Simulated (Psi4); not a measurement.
BCl2, charge +1, singlet, geometry from GFN2-xTB (a state made from the parent by changing its charge); B3LYP/pcseg-1 in Psi4.

Input for Psi4:
```
memory 2 GB

molecule {
1 1
Cl   -0.00000000   -0.00000000   -1.57152695
B     0.00000000    0.00000000    0.00000000
Cl    0.00000000    0.00000000    1.57152695
}

set {
  basis pcseg-1
}

energy('b3lyp')
print_variables()
```

Task: Predict the main parts of the log of this Psi4 run.

Result: 
```
   => Loading Basis Set <=

    Name: PCSEG-1
    Role: ORBITAL
    Keyword: BASIS

         ---------------------------------------------------------
                                   SCF
               by Justin Turney, Rob Parrish, Andy Simmonett
                          and Daniel G. A. Smith
                              RKS Reference
         ---------------------------------------------------------

  ==> Geometry <==

    Molecular point group: d2h
    Full point group: D_inf_h

    Geometry (in Angstrom), charge = 1, multiplicity = 1:

       Center              X                  Y                   Z               Mass
    ------------   -----------------  -----------------  -----------------  -----------------
         CL           0.000000000000     0.000000000000    -1.571526950000    34.968852682000
         B            0.000000000000     0.000000000000     0.000000000000    11.009305360000
         CL           0.000000000000     0.000000000000     1.571526950000    34.968852682000

  Running in d2h symmetry.

  Rotational constants: A = ************  B =      0.09760  C =      0.09760 [cm^-1]
  Rotational constants: A = ************  B =   2925.91802  C =   2925.91802 [MHz]
  Nuclear repulsion =  105.900972780463633

  Charge       = 1
  Multiplicity = 1
  Electrons    = 38
  Nalpha       = 19
  Nbeta        = 19

  ==> Algorithm <==

  SCF Algorithm Type is DF.
  DIIS enabled.
  MOM disabled.
  Fractional occupation disabled.
  Guess Type is SAD.
  Energy threshold   = 1.00e-06
  Density threshold  = 1.00e-06
  Integral threshold = 1.00e-12

  ==> Primary Basis <==

  Basis Set: PCSEG-1
    Blend: PCSEG-1
    Number of shells: 22
    Number of basis functions: 50
    Number of Cartesian functions: 53
    Spherical Harmonics?: true
    Max angular momentum: 2

  ==> DFT Potential <==

   => LibXC <=

    Version 7.1.2
    S. Lehtola, C. Steigemann, M. J. T. Oliveira, and M. A. L. Marques,  SoftwareX 7, 1–5 (2018) (10.1016/j.softx.2017.11.002)

   => Composite Functional: B3LYP <=

    B3LYP Hyb-GGA Exchange-Correlation Functional

    P. J. Stephens, F. J. Devlin, C. F. Chabalowski, and M. J. Frisch,  J. Phys. Chem. 98, 11623 (1994) (10.1021/j100096a001)

    Deriv               =              1
    GGA                 =           TRUE
    Meta                =          FALSE

    Exchange Hybrid     =           TRUE
    MP2 Hybrid          =          FALSE

   => Exchange Functionals <=

    0.0800   Slater exchange
    0.7200         Becke 88

   => Exact (HF) Exchange <=

    0.2000               HF

   => Correlation Functionals <=

    0.1900   Vosko, Wilk & Nusair (VWN5_RPA)
    0.8100   Lee, Yang & Parr

   => LibXC Density Thresholds  <==

    XC_HYB_GGA_XC_B3LYP:  1.00E-15

   => Molecular Quadrature <=

    Radial Scheme          =       TREUTLER
    Pruning Scheme         =           NONE
    Nuclear Scheme         =       TREUTLER

    Blocking Scheme        =         OCTREE
    BS radius alpha        =              1
    Pruning alpha          =              1
    Radial Points          =             75
    Spherical Points       =            302
    Total Points           =          63114
    Total Blocks           =            562
    Max Points             =            255
    Max Functions          =             49
    Weights Tolerance      =       1.00E-15

   => Loading Basis Set <=

    Name: (PCSEG-1 AUX)
    Role: JKFIT
    Keyword: DF_BASIS_SCF

  ==> Integral Setup <==

  SCF_SUBTYPE=INCORE selected. In-core MEM_DF algorithm will be used.
  Using in-core AOs.

  ==> MemDFJK: Density-Fitted J/K Matrices <==

    J tasked:                   Yes
    K tasked:                   Yes
    wK tasked:                   No
    Algorithm:                 Core
    Schwarz Cutoff:           1E-12
    Mask sparsity (%):       2.0000
    Fitting Condition:        1E-10

   => Auxiliary Basis Set <=

  Basis Set: (PCSEG-1 AUX)
    Blend: DEF2-UNIVERSAL-JKFIT
    Number of shells: 101
    Number of basis functions: 331
    Number of Cartesian functions: 399
    Spherical Harmonics?: true
    Max angular momentum: 4

  Minimum eigenvalue in the overlap matrix is 1.2983259581E-02.
  Reciprocal condition number of the overlap matrix is 4.0838309234E-03.
    Using symmetric orthogonalization.

  ==> Pre-Iterations <==

  SCF Guess: Superposition of Atomic Densities via on-the-fly atomic UHF (no occupation information).

   -------------------------
    Irrep   Nso     Nmo
   -------------------------
     Ag        14      14
     B1g        2       2
     B2g        5       5
     B3g        5       5
     Au         1       1
     B1u       11      11
     B2u        6       6
     B3u        6       6
   -------------------------
    Total      50      50
   -------------------------

  ==> Iterations <==

                           Total Energy        Delta E     RMS |[F,P]|

   @DF-RKS iter SAD:  -945.41556888480079   -9.45416e+02   0.00000e+00
   @DF-RKS iter   1:  -944.94626560520533    4.69303e-01   7.57377e-03 ADIIS/DIIS
   @DF-RKS iter   2:  -944.94485045274564    1.41515e-03   7.67198e-03 ADIIS/DIIS
   @DF-RKS iter   3:  -944.95960284183229   -1.47524e-02   2.28525e-03 ADIIS/DIIS
   @DF-RKS iter   4:  -944.96091349076926   -1.31065e-03   2.34436e-04 ADIIS/DIIS
   @DF-RKS iter   5:  -944.96092649721265   -1.30064e-05   1.65557e-05 DIIS
   @DF-RKS iter   6:  -944.96092656993926   -7.27266e-08   1.43961e-06 DIIS
   @DF-RKS iter   7:  -944.96092657047370   -5.34442e-10   1.79615e-07 DIIS
  Energy and wave function converged.

  ==> Post-Iterations <==

   Electrons on quadrature grid:
      Ntotal   =   37.9999987206 ; deviation = -1.279e-06

    Orbital Energies [Eh]
    ---------------------

    Doubly Occupied:

[...]
       2B3g   -0.621021

    Virtual:

[...]
      14Ag     2.107414

    Final Occupation by Irrep:
             Ag   B1g   B2g   B3g    Au   B1u   B2u   B3u
    DOCC [     6,    0,    2,    2,    0,    5,    2,    2 ]
    NA   [     6,    0,    2,    2,    0,    5,    2,    2 ]
    NB   [     6,    0,    2,    2,    0,    5,    2,    2 ]

  @DF-RKS Final Energy:  -944.96092657047370

   => Energetics <=

    Nuclear Repulsion Energy =            105.9009727804636327
    One-Electron Energy =               -1503.1878706142244937
    Two-Electron Energy =                 500.9288243426858003
    DFT Exchange-Correlation Energy =     -48.6028530793986633
    Empirical Dispersion Energy =           0.0000000000000000
    VV10 Nonlocal Energy =                  0.0000000000000000
    Total Energy =                       -944.9609265704735890

Computation Completed

Properties will be evaluated at   0.000000,   0.000000,   0.000000 [a0]

Properties computed using the SCF density matrix

 Multipole Moments:

 ------------------------------------------------------------------------------------
     Multipole            Electronic (a.u.)      Nuclear  (a.u.)        Total (a.u.)
 ------------------------------------------------------------------------------------

 L = 1.  Multiply by 2.5417464519 to convert [e a0] to [Debye]
 Dipole X            :          0.0000000            0.0000000            0.0000000
 Dipole Y            :          0.0000000            0.0000000            0.0000000
 Dipole Z            :          0.0000000            0.0000000            0.0000000
 Magnitude           :                                                    0.0000000

 ------------------------------------------------------------------------------------

  Variable Map:
  ----------------------------------------------------------------------------
[...]
  Array Variable Map:
  ----------------------------------------------------------------------------
[...]
[...]
```
